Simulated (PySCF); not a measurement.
Highest occupied level (eV) of eight silicon and germanium compounds: PBE beside CAM-B3LYP, computed with PySCF for isolated molecules in the bases named; differences from unrounded values. The eight are the first of their class met in an unordered collection, after screening for sound electronic states; none was chosen by its value. Each molecule has one DFT geometry for both levels.

```csv
molecule,basis,CAM-B3LYP,PBE,difference
"dihydroxy(methoxymethyl)silane (C₂H₈O₃Si), SMILES COC[SiH](O)O",def2-TZVP,-9.27,-6.20,3.07
"CH6FNOSi2, SMILES O1[SiH2]NC[Si@H]1F",def2-TZVP,-8.44,-5.65,2.79
"Si(CCH)(Cl)(Me)2 (C₄H₇ClSi), SMILES C#C[Si](Cl)(C)C",def2-TZVP,-9.55,-6.96,2.60
"C3H5FOSi, SMILES FC[Si@H](C#C)O",def2-TZVP,-9.56,-6.84,2.72
"C₂H₈O₂Si, SMILES CO[Si@@H](C)O",def2-TZVP,-9.54,-6.52,3.02
"C3H9NOSi, SMILES C/C=C/[Si@@H](N)O",def2-TZVP,-8.75,-6.04,2.70
"CH7FN2Si, SMILES CN[Si@H](N)F",def2-TZVP,-8.55,-5.72,2.83
"3-silylpropylsilane (C3H12Si2), SMILES [SiH3]CCC[SiH3]",def2-TZVP,-9.78,-7.13,2.65
```

PBE lies below CAM-B3LYP in 0 and above it in 8 of the eight; the mean signed difference is 2.80 and the largest 3.07 eV.
